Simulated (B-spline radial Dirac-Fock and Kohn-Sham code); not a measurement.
These are calculated numbers from a B-spline atomic structure program; the model is ΔSCF Dirac-Fock with Breit, self-energy and vacuum polarisation, finite nucleus, configuration average. Free atoms and ions in their tabulated ground configurations, energies from the vacuum level.

**Question.** Order these levels by binding energy, lowest first.
A. Np²⁺ 5d5/2
B. Pa³⁺ 5d5/2
C. Rn⁷⁺ 5d5/2
D. Sn⁺ 4p3/2
E. Ra 5p1/2
F. Tl⁴⁺ 4f5/2

**Answer.** D (111.4 eV), A (119.5 eV), B (121.8 eV), C (138.0 eV), F (177.3 eV), E (206.9 eV).
